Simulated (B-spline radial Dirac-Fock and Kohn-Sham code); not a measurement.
## Satellites and hypersatellites of the K lines of U⁷⁺

System: U⁷⁺ in the configuration [Xe] 4f14 5d10 6s2 6p5.

The computed values come from a radial atomic solver: multi-electron Dirac-Fock with separately optimised hole states, Breit and Lamb-shift corrections added in first order. Each two-hole energy is an average over J within one jj subconfiguration, not an observable level; in light atoms, where LS coupling holds, the j-resolved values are not observed lines, and for a K spectator the Kα1 hypersatellite is nearly forbidden. Electron correlation is not included.

Lines without a spectator: Kα2 (K-L2) 94642.6 eV, Kα1 (K-L3) 98424.2 eV, Kβ3 (K-M2) 110401.0 eV, Kβ1 (K-M3) 111279.9 eV. Shifts in eV with one spectator hole (a dash: not computed, or left out as unreliable):

```tsv
spectator hole	Kα2	Kα1	Kβ3	Kβ1
K (1s)	+1401.1	+1576.5	+1835.3	+1877.5
L2 (2p1/2)	+197.8	+287.2	–	+495.2
L3 (2p3/2)	+111.8	+136.8	+308.0	–
M2 (3p1/2)	–	+49.3	+83.6	+100.4
M3 (3p3/2)	+18.83	–	+58.2	+61.4
M4 (3d3/2)	+5.30	+2.82	–	–
M5 (3d5/2)	-1.12	+4.58	–	–
```

Run: 48 s of CPU time on 1 thread of Neoverse-V2 (shared host), peak memory 0.61 GiB.
